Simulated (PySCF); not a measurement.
**Bond curve of LiAt**

Set-up: Li cc-pVDZ, At cc-pVDZ-PP with ECP60; scalar-relativistic core potentials (PySCF 2.14). Energies in eV from Li + At in their ground configurations at the same level. State: ¹Σ⁺ (singlet), closed shell.

Curves on a restricted Hartree–Fock reference rise too fast on stretching and do not dissociate correctly.

| R (Å) | RHF-CCSD |
| --- | --- |
| 2.255 | -2.975 |
| 2.356 | -3.142 |
| 2.431 | -3.207 |
| 2.506 | -3.232 |
| 2.581 | -3.224 |
| 2.681 | -3.176 |
| 2.807 | -3.069 |
| 2.957 | -2.897 |

Put a parabola through the three lowest points of the RHF-CCSD curve and estimate Re, k and ωe (reduced mass 6.789 u; 1 eV/Å² = 0.16022 mdyn/Å; ωe = 1302.8·√(k/μ) cm⁻¹).

Through R = 2.431, 2.506, 2.581 Å the second-order coefficient is 2.93 eV/Å², so Re ≈ 2.525 Å, k ≈ 0.940 mdyn/Å and ωe ≈ 485 cm⁻¹. A polynomial fit of higher order to the unrounded RHF-CCSD energies gives Re = 2.524 Å, k = 0.862 mdyn/Å, ωe = 464 cm⁻¹; anharmonicity and rounding make the difference.

The higher-order fit for each curve: RHF-CCSD: Re = 2.524 Å, ωe = 464 cm⁻¹, De = 3.23 eV.

Correlated steps freeze 4 core orbitals. Correlated levels converge slowly with the basis: in double zeta they bind strong bonds too weakly, by up to about 1 eV, and carry superposition errors of some tenths. Spin–orbit coupling is left out, which matters for elements this heavy, above all for dissociation energies. Where the molecule has an RHF reference, its open-shell atoms are computed with UHF.
